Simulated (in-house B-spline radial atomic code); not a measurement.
Binding energies in Th IV (Th3+)

NIST's tabulated ground configuration is [Rn] 5f1; each binding energy is the energy of the ion with one electron taken from that subshell, relaxed, less that of the parent. All numbers are computed (Dirac-Hartree-Fock, average of configuration; Fermi nucleus of rms radius 5.7848 fm) with a B-spline radial code for spherical atoms, not measured. Energies include first-order Breit, QED and recoil terms.

| subshell | X-ray name | binding energy (eV) | -ε (eV) | relaxation (eV) |
| --- | --- | --- | --- | --- |
| 1s | K | 109670 | 110453.1 | 101.7 |
| 2s | L1 | 20505.1 | 20658.7 | 60.5 |
| 2p1/2 | L2 | 19720.3 | 19879.0 | 66.2 |
| 2p3/2 | L3 | 16327.6 | 16441.9 | 60.5 |
| 3s | M1 | 5218.5 | 5271.8 | 33.7 |
| 3p1/2 | M2 | 4864.8 | 4918.8 | 35.2 |
| 3p3/2 | M3 | 4080.7 | 4123.1 | 32.1 |
| 3d3/2 | M4 | 3520.1 | 3563.0 | 35.7 |
| 3d5/2 | M5 | 3361.5 | 3401.0 | 34.7 |
| 4s | N1 | 1363.2 | 1382.8 | 14.9 |
| 4p1/2 | N2 | 1204.6 | 1223.8 | 15.0 |
| 4p3/2 | N3 | 1000.8 | 1016.1 | 13.4 |
| 4d3/2 | N4 | 746 | 760.5 | 13.6 |
| 4d5/2 | N5 | 708.3 | 721.8 | 13.1 |
| 5s | O1 | 325.4 | 331.7 | 5.3 |
| 5p1/2 | O2 | 262.9 | 268.7 | 5.1 |
| 5p3/2 | O3 | 216.8 | 221.4 | 4.3 |
| 5d3/2 | O4 | 122.1 | 125.8 | 3.7 |
| 5d5/2 | O5 | 115.3 | 118.7 | 3.5 |
| 6s | P1 | 73.43 | 74.53 | 0.92 |
| 6p1/2 | P2 | 53.46 | 54.39 | 0.81 |
| 6p3/2 | P3 | 45.31 | 45.93 | 0.59 |
| 5f | - | 26.56 | 27.61 | 1.17 |

Relaxation = -ε minus the binding energy without Breit, QED and recoil terms.

Emission lines follow as differences of binding energies, with λ = 12398.42 eV·Å / E:

```tsv
line	holes	energy (eV)	wavelength (Å)
K-L3	1s → 2p3/2	93342.5	0.13283
K-L2	1s → 2p1/2	89949.8	0.13784
K-M3	1s → 3p3/2	105589.4	0.11742
L3-M5	2p3/2 → 3d5/2	12966.1	0.95622
L2-M4	2p1/2 → 3d3/2	16200.2	0.76533
L1-M3	2s → 3p3/2	16424.4	0.75488
L3-M1	2p3/2 → 3s	11109.1	1.1161
L2-N4	2p1/2 → 4d3/2	18974.3	0.65343
```

(1) What screening constant σ does Moseley's law, E = (3/4)·13.6057 eV·(Z - σ)², need for K-L3?

Moseley's non-relativistic formula needs a falling, then negative, screening constant for heavy elements, because relativity binds the 1s electron more strongly than the formula allows.

(2) What does it cost to remove both a 4s and a 4d5/2 electron?

(3) What does it cost to remove both a 4p3/2 and a 5p1/2 electron?

(4) What does it cost to remove both a 2p3/2 and a 4s electron?

## Answers

(1) σ = -5.64.

(2) 2110.3 eV, which is 38.76 eV more than the two single binding energies together.

(3) 1289.9 eV, which is 26.28 eV more than the two single binding energies together.

(4) 17747 eV, which is 55.65 eV more than the two single binding energies together.

Time and hardware: 39 timed runs behind this took 1.2 to 1.7 s of wall time each (median 1.4 s), on one thread (processor not recorded).
